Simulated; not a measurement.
Reactions of C2H8N2O (`CNC(N)O`).

Gas-phase electronic energies from the program, PBE0-D4/def2-TZVP geometries. CCSD(T)/CBS adds triple-zeta CCSD(T) − MP2 to the extrapolated MP2 energy (def2 sets, frozen cores). This one scheme is used for every species, atoms too. Functionals use def2-TZVPP. No spin–orbit coupling; open shells (•) take unrestricted orbitals. Spin–orbit coupling would lower the free atoms: a little for C, O. One conformer a species, not always the lowest.

```json
{"reaction": "`CNC(N)O` + H₂ → `CNCO` + NH₃", "r2SCAN-D4 (kJ/mol)": "-45", "PBE0-D4 (kJ/mol)": "-50", "B2PLYP (kJ/mol)": "-54", "CCSD(T)/CBS(def2) (kJ/mol)": "-50"}
{"reaction": "`CNC(N)O` → `COC(N)N`", "r2SCAN-D4 (kJ/mol)": "14", "PBE0-D4 (kJ/mol)": "16", "B2PLYP (kJ/mol)": "13", "CCSD(T)/CBS(def2) (kJ/mol)": "16"}
{"reaction": "`CNC(N)O` + CH₄ → `CNC(C)N` + H₂O", "r2SCAN-D4 (kJ/mol)": "10", "PBE0-D4 (kJ/mol)": "4", "B2PLYP (kJ/mol)": "7", "CCSD(T)/CBS(def2) (kJ/mol)": "-4"}
{"reaction": "`CNC(N)O` + `CO[Si]O` → `CO[Si]OC` + `NC(N)O`", "r2SCAN-D4 (kJ/mol)": "42", "PBE0-D4 (kJ/mol)": "42", "B2PLYP (kJ/mol)": "41", "CCSD(T)/CBS(def2) (kJ/mol)": "45"}
{"reaction": "`CNC(N)O` + H–F → `CNC(O)F` + NH₃", "r2SCAN-D4 (kJ/mol)": "-16", "PBE0-D4 (kJ/mol)": "-8", "B2PLYP (kJ/mol)": "-12", "CCSD(T)/CBS(def2) (kJ/mol)": "-1"}
{"reaction": "`CNC(N)O` → 2 C• + 8 H• + 2 N• + O•", "r2SCAN-D4 (kJ/mol)": "4798", "PBE0-D4 (kJ/mol)": "4828", "B2PLYP (kJ/mol)": "4765", "CCSD(T)/CBS(def2) (kJ/mol)": "4815"}
{"reaction": "`CNC(N)O` + H₂ → `CNCN` + H₂O", "r2SCAN-D4 (kJ/mol)": "-46", "PBE0-D4 (kJ/mol)": "-54", "B2PLYP (kJ/mol)": "-56", "CCSD(T)/CBS(def2) (kJ/mol)": "-57"}
{"reaction": "`CNC(N)O` + `[SiH3]S` → `NC(O)S[SiH3]` + CH₃NH₂", "r2SCAN-D4 (kJ/mol)": "14", "PBE0-D4 (kJ/mol)": "14", "B2PLYP (kJ/mol)": "17", "CCSD(T)/CBS(def2) (kJ/mol)": "16"}
{"reaction": "`CNC(N)O` → `[CH2]` (triplet) + `NC(N)O`", "r2SCAN-D4 (kJ/mol)": "389", "PBE0-D4 (kJ/mol)": "409", "B2PLYP (kJ/mol)": "402", "CCSD(T)/CBS(def2) (kJ/mol)": "411"}
{"reaction": "`CNC(N)O` + `O[SiH](F)S[SiH2]Cl` → `CO[SiH](F)S[SiH2]Cl` + `NC(N)O`", "r2SCAN-D4 (kJ/mol)": "31", "PBE0-D4 (kJ/mol)": "32", "B2PLYP (kJ/mol)": "29", "CCSD(T)/CBS(def2) (kJ/mol)": "32"}
```

Largest T1 diagnostic: 0.014, for `CO[Si]O`.

Wall times of runs on species here (2 to 15 atoms): PBE0-D4/def2-TZVPP single point (20 runs), 0.05 to 8.5 s each on 2 to 4 threads, plus one NVIDIA H100 GPU for 2 of the runs; r2SCAN-D4/def2-TZVPP single point (20 runs), 0.2 to 7.5 s each on 2 to 4 threads, plus one NVIDIA H100 GPU for 2 of the runs; PBE0-D4/def2-TZVP vibrational analysis (14 runs), 0.15 s to 4.3 min each on 2 to 4 threads; CCSD(T)/def2-TZVPP single point (20 runs), 0.1 s to 10 min each on 2 to 4 threads, plus one NVIDIA H100 GPU for 2 of the runs. They ran on various AMD EPYC, Arm Neoverse and Intel Xeon processors (where recorded). Some hosts and some GPUs were shared, so the times are rough. The program was a development build.
